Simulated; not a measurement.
Ionisation ladder of nobelium, from No44+ to No65+. Each ion is in the ground configuration listed by NIST, and IE = E(next ion) - E(this ion). All-electron calculation, Dirac Kohn-Sham, BLYP, spin-unpolarised, spherical densities, finite nucleus; open shells fill j = l - 1/2 first; Fermi nuclear charge, rms radius 5.9 fm (estimated from 0.836 A^(1/3) + 0.57 fm). Program: a radial shooting solver on a logarithmic mesh with Libxc functionals.

[
 {"species": "No44+", "configuration": "[Kr] 4d10 4f12", "E (hartree)": "-35654.1108", "IE, Delta-SCF (eV)": "2235.4", "<r> HOMO (bohr)": "0.278", "IE, NIST (eV)": "2110", "kind": "theory", "error (eV)": "+125.4"},
 {"species": "No45+", "configuration": "[Kr] 4d10 4f11", "E (hartree)": "-35571.9623", "IE, Delta-SCF (eV)": "2315.3", "<r> HOMO (bohr)": "0.276", "IE, NIST (eV)": "2200", "kind": "theory", "error (eV)": "+115.3"},
 {"species": "No46+", "configuration": "[Kr] 4d10 4f10", "E (hartree)": "-35486.8758", "IE, Delta-SCF (eV)": "2396.3", "<r> HOMO (bohr)": "0.274", "IE, NIST (eV)": "2290", "kind": "theory", "error (eV)": "+106.3"},
 {"species": "No47+", "configuration": "[Kr] 4d10 4f9", "E (hartree)": "-35398.8133", "IE, Delta-SCF (eV)": "2478.3", "<r> HOMO (bohr)": "0.272", "IE, NIST (eV)": "2380", "kind": "theory", "error (eV)": "+98.3"},
 {"species": "No48+", "configuration": "[Kr] 4d10 4f8", "E (hartree)": "-35307.7375", "IE, Delta-SCF (eV)": "2561.3", "<r> HOMO (bohr)": "0.269", "IE, NIST (eV)": "2470", "kind": "theory", "error (eV)": "+91.3"},
 {"species": "No49+", "configuration": "[Kr] 4d10 4f7", "E (hartree)": "-35213.6110", "IE, Delta-SCF (eV)": "2645.3", "<r> HOMO (bohr)": "0.267", "IE, NIST (eV)": "2570", "kind": "theory", "error (eV)": "+75.3"},
 {"species": "No50+", "configuration": "[Kr] 4d10 4f6", "E (hartree)": "-35116.3967", "IE, Delta-SCF (eV)": "2757.8", "<r> HOMO (bohr)": "0.261", "IE, NIST (eV)": "2680", "kind": "theory", "error (eV)": "+77.8"},
 {"species": "No51+", "configuration": "[Kr] 4d10 4f5", "E (hartree)": "-35015.0491", "IE, Delta-SCF (eV)": "2844.9", "<r> HOMO (bohr)": "0.259", "IE, NIST (eV)": "2760", "kind": "theory", "error (eV)": "+84.9"},
 {"species": "No52+", "configuration": "[Kr] 4d10 4f4", "E (hartree)": "-34910.5005", "IE, Delta-SCF (eV)": "2933.0", "<r> HOMO (bohr)": "0.257", "IE, NIST (eV)": "2860", "kind": "theory", "error (eV)": "+73.0"},
 {"species": "No53+", "configuration": "[Kr] 4d10 4f3", "E (hartree)": "-34802.7138", "IE, Delta-SCF (eV)": "3022.1", "<r> HOMO (bohr)": "0.255", "IE, NIST (eV)": "2950", "kind": "theory", "error (eV)": "+72.1"},
 {"species": "No54+", "configuration": "[Kr] 4d10 4f2", "E (hartree)": "-34691.6524", "IE, Delta-SCF (eV)": "3112.2", "<r> HOMO (bohr)": "0.253", "IE, NIST (eV)": "3050", "kind": "theory", "error (eV)": "+62.2"},
 {"species": "No55+", "configuration": "[Kr] 4d10 4f1", "E (hartree)": "-34577.2796", "IE, Delta-SCF (eV)": "3203.3", "<r> HOMO (bohr)": "0.251", "IE, NIST (eV)": "3140", "kind": "theory", "error (eV)": "+63.3"},
 {"species": "No56+", "configuration": "[Kr] 4d10", "E (hartree)": "-34459.5593", "IE, Delta-SCF (eV)": "3628.7", "<r> HOMO (bohr)": "0.277", "IE, NIST (eV)": "3627", "kind": "theory", "error (eV)": "+1.7"},
 {"species": "No57+", "configuration": "[Kr] 4d9", "E (hartree)": "-34326.2068", "IE, Delta-SCF (eV)": "3711.9", "<r> HOMO (bohr)": "0.276", "IE, NIST (eV)": "3705", "kind": "theory", "error (eV)": "+6.9"},
 {"species": "No58+", "configuration": "[Kr] 4d8", "E (hartree)": "-34189.7956", "IE, Delta-SCF (eV)": "3795.7", "<r> HOMO (bohr)": "0.274", "IE, NIST (eV)": "3790", "kind": "theory", "error (eV)": "+5.7"},
 {"species": "No59+", "configuration": "[Kr] 4d7", "E (hartree)": "-34050.3047", "IE, Delta-SCF (eV)": "3880.1", "<r> HOMO (bohr)": "0.273", "IE, NIST (eV)": "3878", "kind": "theory", "error (eV)": "+2.1"},
 {"species": "No60+", "configuration": "[Kr] 4d6", "E (hartree)": "-33907.7138", "IE, Delta-SCF (eV)": "3965.0", "<r> HOMO (bohr)": "0.272", "IE, NIST (eV)": "3962", "kind": "theory", "error (eV)": "+3.0"},
 {"species": "No61+", "configuration": "[Kr] 4d5", "E (hartree)": "-33762.0028", "IE, Delta-SCF (eV)": "4050.4", "<r> HOMO (bohr)": "0.270", "IE, NIST (eV)": "4045", "kind": "theory", "error (eV)": "+5.4"},
 {"species": "No62+", "configuration": "[Kr] 4d4", "E (hartree)": "-33613.1517", "IE, Delta-SCF (eV)": "4239.8", "<r> HOMO (bohr)": "0.261", "IE, NIST (eV)": "4234", "kind": "theory", "error (eV)": "+5.8"},
 {"species": "No63+", "configuration": "[Kr] 4d3", "E (hartree)": "-33457.3411", "IE, Delta-SCF (eV)": "4328.8", "<r> HOMO (bohr)": "0.260", "IE, NIST (eV)": "4320", "kind": "theory", "error (eV)": "+8.8"},
 {"species": "No64+", "configuration": "[Kr] 4d2", "E (hartree)": "-33298.2616", "IE, Delta-SCF (eV)": "4418.3", "<r> HOMO (bohr)": "0.259", "IE, NIST (eV)": "4413", "kind": "theory", "error (eV)": "+5.3"},
 {"species": "No65+", "configuration": "[Kr] 4d1", "E (hartree)": "-33135.8938", "IE, Delta-SCF (eV)": "4508.2", "<r> HOMO (bohr)": "0.257", "IE, NIST (eV)": "4500", "kind": "theory", "error (eV)": "+8.2"}
]

Reference values: NIST Atomic Spectra Database (exp. = measured, semi-emp. = semi-empirical, theory = theoretical value adopted there). The ionisation energy per charge of the ion left behind rises most, in proportion, at No56+ ([Kr] 4d10), from 57.202 to 63.661 eV. Spin polarisation and multiplet splitting are left out, so open shells lie too high by an amount that depends on their filling.

Beside tabulated values, note that spin-unpolarised runs miss the spin-polarisation part of the exchange energy of open shells.

Time and hardware: 23 timed runs behind this took 0.09 to 0.13 s of wall time each (median 0.11 s), on one thread (processor not recorded).
